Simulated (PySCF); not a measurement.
## C2H9FGeSi

The system: C2H9FGeSi, a small molecule; neutral, singlet. The structure, one conformer, was relaxed in the gas phase by PBE0-D3(BJ)/def2-SVP. No frequency run checks that it is a minimum.

SMILES: [CH3][GeH]([F])[CH2][SiH3]

```xyz
14

Ge   -0.687    0.691    0.831
C    -1.492   -1.066    0.959
C     0.334    0.924   -0.806
Si    1.784   -0.254   -1.022
F    -2.011    1.837    0.751
H     0.121    1.090    2.080
H    -2.197   -1.105    1.801
H    -2.037   -1.296    0.032
H    -0.719   -1.835    1.111
H    -0.363    0.798   -1.652
H     0.702    1.963   -0.839
H     2.710   -0.162    0.149
H     2.554    0.065   -2.263
H     1.296   -1.665   -1.116
```
Atom numbers follow the order of the file, from 1.

Shieldings: GIAO PBE0/pcSseg-1. Shifts are against computed references at the same level: C TMS (σ 184.4 ppm), H TMS (σ 31.27 ppm), Si TMS (σ 352.0 ppm). Core levels by delta-SCF with SCAN, pcX-2 on the ionised atom and pcseg-1 elsewhere, spin-free X2C (2p3/2 is the spin-free 2p value less a third of a first-order spin-orbit splitting); from the vacuum level, for chosen atoms.

**Question.** Give the NMR and core-level values of the distinct atoms.

**Answer.** 
| atoms | bonded to | σ (ppm) | δ (ppm) | core level (eV) |
| --- | --- | --- | --- | --- |
| Ge1 | 2 C + 1 F + 1 H | 1224.1 | - | - |
| C2 | 1 Ge + 3 H | 184.2 | 0.2 | 1s 290.55 |
| C3 | 1 Ge + 1 Si + 2 H | 188.5 | -4.1 | 1s 290.17 |
| Si4 | 1 C + 3 H | 425.0 | -73.0 | 2p3/2 106.87 |
| F5 | 1 Ge | 390.0 | - | 1s 690.72 |
| H6 | 1 Ge | 25.80 | 5.47 | - |
| H7 H8 H9 | 1 C | 30.74 | 0.52 | - |
| H10 | 1 C | 30.97 | 0.29 | - |
| H11 | 1 C | 30.80 | 0.47 | - |
| H12 H13 H14 | 1 Si | 27.33 | 3.94 | - |

Values are those of this one static structure, with the three H of a rotating XH3 group averaged; atoms that internal rotation interchanges would show their mean in an NMR spectrum.

**Question.** Which of C2, C3 holds its core electrons tightest, and by how much against the loosest?

**Answer.** C2 (bonded to 1 Ge + 3 H), by 0.38 eV over C3 (bonded to 1 Ge + 1 Si + 2 H).

**Question.** By CAM-B3LYP/def2-SVPD (TDDFT singlets, Tamm-Dancoff triplets, ionisation by delta-SCF), where does absorption start, and what does vertical ionisation take?

**Answer.** The lowest singlet lies at 7.77 eV (f 0.017), the strongest of the first 6 at 8.02 eV (f 0.050), the lowest triplet at 7.38 eV; vertical ionisation takes 10.75 eV.

Shieldings and excitations lack spin-orbit coupling, which matters at and next to atoms heavier than Zn.

Timing: 3 timed runs behind this (inputs of 14 atoms) took 22 s to 4 min of wall time each, on one thread of Arm Neoverse V1. Among them: PBE0/pcSseg-1 NMR shielding, 22 s; TDDFT CAM-B3LYP/def2-SVPD, 4 min. This isn't a like-for-like benchmark. The hosts were shared with other jobs, which can slow a run.
